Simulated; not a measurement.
Reactions of ClF3H2Si2 (`F[Si](F)(F)[SiH2]Cl`).

Program: an electronic-structure code. Geometries: PBE0-D4/def2-TZVP. ΔE: electronic, gas phase. CBS: MP2 limit from def2 TZ/QZ plus the TZ coupled-cluster correction, frozen cores. This one scheme is used for every species. Functionals use def2-TZVPP. For Se outer-core shells are correlated without core-valence functions, which leaves a few kJ/mol of doubt a bond. Scalar relativity is left out up to krypton. One conformer a species, not always the lowest.

```csv
reaction,PBE0-D4 (eV),r2SCAN-D4 (eV),CCSD(T)/CBS(def2) (eV)
`F[Si](F)(F)[SiH2]Cl` + PH₃ → `P[SiH2]Cl` + `F[SiH](F)F`,-0.36,-0.39,-0.43
`F[Si](F)(F)[SiH2]Cl` + H₂ → `F[SiH](F)F` + `[SiH3]Cl`,-0.28,-0.31,-0.40
`F[Si](F)(F)[SiH2]Cl` + `CN[SiH2]Cl` → `CN([SiH2]Cl)[SiH2]Cl` + `F[SiH](F)F`,-0.73,-0.81,-0.92
`F[Si](F)(F)[SiH2]Cl` + `C[Si]Cl` → `C[SiH2][Si](F)(F)F` + `Cl[Si]Cl`,-0.58,-0.59,-0.53
`F[Si](F)(F)[SiH2]Cl` + `N[SiH](O)O` → `O[SiH](O)N[Si](F)(F)F` + `[SiH3]Cl`,-0.96,-1.06,-1.09
`F[Si](F)(F)[SiH2]Cl` + `NCF` → `NC(F)[SiH2]Cl` + `F[SiH](F)F`,0.15,0.07,0.03
`F[Si](F)(F)[SiH2]Cl` + `S[SiH2]Cl` → `Cl[SiH2]S[SiH2]Cl` + `F[SiH](F)F`,-0.81,-0.85,-0.92
`F[Si](F)(F)[SiH2]Cl` + `F[Si](S)(Cl)Cl` → `F[Si](Cl)(Cl)S[SiH2]Cl` + `F[SiH](F)F`,-0.80,-0.84,-0.90
`F[Si](F)(F)[SiH2]Cl` + `F[Si](F)(F)S` → `F[Si](F)(F)S[Si](F)(F)F` + `[SiH3]Cl`,-0.64,-0.72,-0.70
`F[Si](F)(F)[SiH2]Cl` + H₂Se → `F[Si](F)(F)[SeH]` + `[SiH3]Cl`,-0.66,-0.72,-0.75
```

Largest T1 diagnostic: 0.013, for PH₃.

Wall-clock times of runs on species here (2 to 13 atoms): PBE0-D4/def2-TZVPP single point (23 runs), 0.05 to 9 s each on 2 to 4 threads, plus one NVIDIA H100 GPU for 4 of the runs; PBE0-D4/def2-TZVP vibrational analysis (18 runs), 0.15 s to 4.8 min each on 2 to 4 threads, plus one NVIDIA H100 GPU for 2 of the runs. They ran on various AMD EPYC and Arm Neoverse processors (where recorded). Some hosts and some GPUs were shared, so the times are rough. The program was a development build.
